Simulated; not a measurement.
Species: NaF, net charge 0, singlet state. SMILES: [Na][F]
Geometry: optimised at B3LYP-D3(BJ)/def2-TZVP.

Property: vertical triplet-singlet gap (E(triplet) - E(singlet); each state is the SCF solution reached for its spin), in kcal/mol. Conventions: valence correlation only, UHF/UKS for unpaired electrons, spin-orbit terms neglected. No relativistic terms. CBS marks a two-point X^-3 extrapolation of the correlation energy; Hartree-Fock from the larger set. The bracket is a focal-point correction in the basis named.

```csv
level,program,vertical triplet-singlet gap (kcal/mol),minus last row
HF/def2-SVPD,unnamed code,87.7,-42.3
HF/def2-TZVPPD,unnamed code,83.4,-46.6
SVWN5/def2-TZVPD,unnamed code,139.1,9.1
PBE/def2-TZVPD,unnamed code,128.5,-1.5
PBE0/def2-TZVPD,unnamed code,121.3,-8.7
wB97X-V/def2-TZVPD,unnamed code,127.9,-2.1
MP2/def2-SVPD,unnamed code,134.1,4.1
MP2/def2-TZVPPD,unnamed code,134.0,4.0
RI-MP2/def2-TZVPPD,unnamed code,134.0,4.0
RI-MP2/def2-QZVPPD,unnamed code,135.7,5.7
SCS-MP2/def2-SVPD,unnamed code,130.5,0.5
SCS-MP2/def2-TZVPPD,unnamed code,130.2,0.2
"CCSD/CBS(def2-TZVPPD,def2-QZVPPD)",unnamed code,126.7,-3.3
"RI-MP2/CBS(def2-TZVPPD,def2-QZVPPD)+[CCSD(T)-MP2]/def2-TZVPPD",unnamed code,130.1,0.1
"CCSD(T)/CBS(def2-TZVPPD,def2-QZVPPD)",unnamed code,130.0,0.0
```
